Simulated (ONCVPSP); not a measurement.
## Cutoff test, francium (Fr), ONCV

ONCVPSP 4.0.1 input, shortened (lines: element, Z, core and valence counts, functional; n l f; lmax; l rc ep ncon nbas qcut; lloc lpopt rc5 dvloc0; l nproj debl; icmod fcfact rcfact), revPBE, scalar-relativistic:

```
  Fr 87.00   13    4  -102130      upf
    1    0    2.00
    2    0    2.00
    2    1    6.00
    3    0    2.00
    3    1    6.00
    3    2   10.00
    4    0    2.00
    4    1    6.00
    4    2   10.00
    4    3   14.00
    5    0    2.00
    5    1    6.00
    5    2   10.00
    6    0    2.00
    6    1    6.00
    7    0    0.50
    7    1    0.50
    2
    0    3.20    0.00    4    9    4.20
    1    3.34    0.00    4    8    3.80
    2    4.25    0.29    4    7    2.20
    4    5    2.40    0.00
    0    2    2.00
    1    2    1.00
    2    2    3.70
    3    5.25    1.40
```

In the d channel the program set the typed energies aside and used 0.050, 3.750 Ha.

Q: For each optimised wave give the share of its norm inside rc, the residual kinetic energy above qcut (Ha) and the cutoffs (Ha) for errors of 10, 1, 0.1 and 0.01 mHa per electron.

A:

```csv
wave,norm inside rc,residual KE,10 mHa,1 mHa,0.1 mHa,0.01 mHa
6s,0.981,1.2e-07,1.8,4.8,6.2,7.1
7s,0.091,2.3e-07,1.3,4.3,6.1,7.2
6p,0.908,5.7e-07,2.3,3.2,3.9,5.0
7p,0.021,4.6e-07,1.2,2.2,3.0,4.5
d projector 1,0.223,4.3e-04,1.3,2.2,4.7,8.7
d projector 2,0.215,6.3e-01,7.3,9.3,12.1,18.0
```

The occupied waves need 4.8 Ha and 6.2 Ha for 1 and 0.1 mHa. Note: no bound ghost flagged; GHOST(+) flagged for d at 80.9 eV.

Timing: the ONCVPSP run behind this took 7.1 s (wall time) on one thread (processor not recorded).
